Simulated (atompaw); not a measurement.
**Building the PAW (atompaw) potential for astatine (At) (PBEsol, scalar-relativistic).**

| Quantity | Value |
| --- | --- |
| Element | astatine |
| Generator | atompaw 4.2.0.5 |
| Type | PAW |
| Functional | PBEsol |
| Relativity | scalar-relativistic |
| Frozen core | [Xe] 4f14 |
| Valence charge | 17 |
| Reference configuration | 5d10 6s2 6p5 |
| Partial waves | 6s (bound): rc 1.90 bohr; 6s channel at -1.1 Ry: rc 2.30 bohr; 6p (bound): rc 2.30 bohr; 6p channel at 1.25 Ry: rc 2.30 bohr; 5d (bound): rc 1.70 bohr; 5d channel at -1.7 Ry: rc 2.30 bohr |
| Local potential | bessel scheme, radius 1.90 bohr |
| Core correction | smooth core density matched at 1.45 bohr |
| Augmentation charge | sinc compensation charge, radius 2.20 bohr; PAW radius 2.30 bohr; waves and projectors: custom rrkj gramschmidtortho |

All-electron outer shells of the reference configuration (PBEsol, scalar-relativistic, ld1.x):

```csv
shell,level (eV),outermost node (bohr),outermost maximum (bohr)
5s,-186.52,0.43,0.74
5p,-116.78,0.46,0.81
5d,-39.60,0.49,0.97
6s,-19.43,0.93,1.70
6p,-6.69,1.07,2.16
```

Problem. Is a potential produced?

Solution. No. atompaw 4.2.0.5 stopped with "atompaw: The overlap operator has at least one negative eigenvalue!": the overlap operator built from these waves and projectors is not positive definite.

Time and hardware: the atompaw run behind this lasted 8.5 s of wall time on one thread (processor not recorded).
